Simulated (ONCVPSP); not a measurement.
## protactinium: one change to an ONCV potential, before and after

- Element: Pa
- Generator: ONCVPSP 4.0.1
- Type: optimised norm-conserving Vanderbilt (ONCV)
- Functional: PBE
- Relativity: scalar-relativistic
- Frozen core: [Xe] 4f14 5d10
- Valence charge: 13
- Reference configuration: 5f2 6s2 6p6 6d1 (charge +2)
- Partial waves: 6s: rc 2.65 bohr, ncon 3, nbas 6, qcut 4.9 1/bohr, 2 projectors, debl 3.1 Ha; 6p: rc 2.65 bohr, ncon 3, nbas 7, qcut 5.5 1/bohr, 2 projectors, debl 3.6 Ha; 6d: rc 3.70 bohr, ncon 4, nbas 9, qcut 3.5 1/bohr, 1 projector; 5f: rc 1.30 bohr, ncon 4, nbas 7, qcut 7.3 1/bohr, 2 projectors, debl 1.5 Ha
- Local potential: polynomial inside 1.05 bohr (lpopt 5, dvloc0 -1 Ha)
- Core correction: Teter function, fcfact 5, rcfact 1.35

In the s channel the program set the typed energies aside and used -2.151, 0.050 Ha.

Change: s: ncon 5, nbas 8.

Cutoffs: the cutoffs (Ha) at which the residual kinetic energy of the hardest occupied pseudo-wave falls to 1 and 0.1 mHa per electron; they do not see the model core or the augmentation charge, which bear on the density cutoff. Errors are all-electron minus pseudo energies relative to the spin-unpolarised reference configuration.

Task: How do hardness, ghosts and transferability respond?

Result: The potential gets neither clearly harder nor softer (113 Ha and 130 Ha → 113 Ha and 130 Ha); both files keep a bound ghost (d, p, s); of the 4 tests that both files solve, the error grows in 0 and shrinks in 3 by more than 15 % and 0.3 meV (median size 9.8 → 6.7 meV).

| quantity | base | changed |
| --- | --- | --- |
| cutoff, loose | 113 Ha | 113 Ha |
| cutoff, tight | 130 Ha | 130 Ha |
| loose cutoff by channel | s 7.5 Ha, p 8.4 Ha, d 4.3 Ha, f 113 Ha | s 9.1 Ha, p 8.4 Ha, d 4.3 Ha, f 113 Ha |
| bound ghosts | s, p, d | s, p, d |
| GHOST(+) flags under 300 eV | s at 77.4 eV | s at 108.6 eV |
| error for 5f2 6s2 6p6 6d1 7s2, meV [ΔE -18.41 eV] | +11 | +7.4 |
| error for 5f2 6s2 6p6 6d1 7s1, meV [ΔE -11.82 eV] | +8.1 | +5.4 |
| error for 5f2 6s2 6p6 6d0, meV [ΔE 17.89 eV] | -6.0 | -6.0 |
| error for 5f2 6s2 6p6 6d1.5 7s1.5, meV [ΔE -17.50 eV] | +13 | +9.0 |
| s: phases at 2.69 bohr within 0.05 rad from the reference energy up to (Ha; the scan ends near 5) | 2.2 | 2.8 |
| p: phases at 2.69 bohr within 0.05 rad from the reference energy up to (Ha; the scan ends near 5) | 4.3 | 4.3 |
| d: phases at 3.76 bohr within 0.05 rad from the reference energy up to (Ha; the scan ends near 5) | 2.0 | 2.0 |
| f: phases at 1.32 bohr within 0.05 rad from the reference energy up to (Ha; the scan ends near 5) | to the end of the scan | to the end of the scan |
| rms error of d²Exc/dni dnj with the model core, mHa | 1.91 | 1.74 |

 A true bound ghost makes a file unfit for plane-wave use even where its test errors are small: the radial tests pick states by their node count and pass the ghost by.

Timing: of two timed runs behind this, the shorter needed 5.3 s of wall time and the longer 5.6 s, on one thread (processor not recorded).
